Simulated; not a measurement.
Trial structure: CH4N (intended: SMILES [CH2]N), positions of C1 and N2 exchanged.

```xyz
6

C      0.6887    -0.0457     0.2068
N     -0.6617     0.0535    -0.1222
H     -1.2542    -0.8315     0.0311
H     -1.1225     1.0090     0.0401
H      1.2432     0.7429    -0.0997
H      1.1067    -0.9281    -0.0562
```
Charge 0, spin multiplicity 2.

Does this structure survive relaxation with PBE/def2-TZVP, unrestricted, and what comes out?

After 6 energy evaluations the energy has fallen by 11.2 kcal/mol and it is the intended molecule with like atoms exchanged. The end point (Cs): minimum.

Final geometry:
```xyz
6

C      0.6697    -0.0499     0.1149
N     -0.6874     0.0505    -0.1955
H     -1.2579    -0.7442     0.0837
H     -1.1302     0.9283     0.0659
H      1.2744     0.8413    -0.0445
H      1.1317    -1.0259    -0.0247
```

At the end point <S²> = 0.75. Bonds are judged by distance (1.2 times the sum of covalent radii, 1.32 for bridging hydrogen, 1.5 where pieces are held stiffly; atoms across a flat four-ring of two O, N, S or halogen bridges, and doubly bridged s-block atoms, are not joined).
